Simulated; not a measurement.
Reactions of `[F][GeH2][AlH2]`.

Gas-phase electronic energies from the program, PBE0-D4/def2-TZVP geometries. CCSD(T)/CBS adds triple-zeta CCSD(T) − MP2 to the extrapolated MP2 energy (def2 sets, frozen cores). This one scheme is used for every species. For Ge, Se outer-core shells are correlated without core-valence functions, which leaves a few kJ/mol of doubt a bond. Scalar relativity is left out up to krypton. Each species was taken in one conformer, which may not be the lowest.

Q: Order these by ΔE at CCSD(T)/CBS, lowest first. (An estimate is asked.)
A. `[F][GeH2][AlH2]` → `[F][AlH][GeH3]`
B. `[F][GeH2][AlH2]` + `FC[SiH](F)CCl` → `[F][GeH2][CH2]Cl` + `FC[SiH](F)[AlH2]`
C. `[F][GeH2][AlH2]` + `BO` → `B[O][GeH2][F]` + `[AlH3]`
D. `[F][GeH2][AlH2]` + `N[SiH2]S` → `N[SiH2][S][AlH2]` + `[F][GeH3]`
E. `[F][GeH2][AlH2]` → `[AlH3]` + `[F][GeH]`
F. `[F][GeH2][AlH2]` + `C[SeH]` → `C[Se][GeH2][F]` + `[AlH3]`
G. `[F][GeH2][AlH2]` + `N[SiH]([SiH3])O[SiH3]` → `[AlH2][SiH]([SiH3])O[SiH3]` + `[NH2][GeH2][F]`
H. `[F][GeH2][AlH2]` + H₂ → `[AlH2][GeH3]` + H–F

A: A (-35.5 kcal/mol), D (-26.6 kcal/mol), F (-10.4 kcal/mol), C (-3.4 kcal/mol), H (+5.4 kcal/mol), B (+12.2 kcal/mol), G (+15.1 kcal/mol), E (+32.8 kcal/mol).

Largest T1 diagnostic: 0.014, for `[F][GeH]`.

Wall-clock times of runs on species here: PBE0-D4/def2-TZVP vibrational analysis (18 runs), 0.15 s to 3.6 min each. They ran on 2 to 4 threads of various AMD EPYC, Arm Neoverse and Intel Xeon processors (where recorded). Some shared hosts; development build.
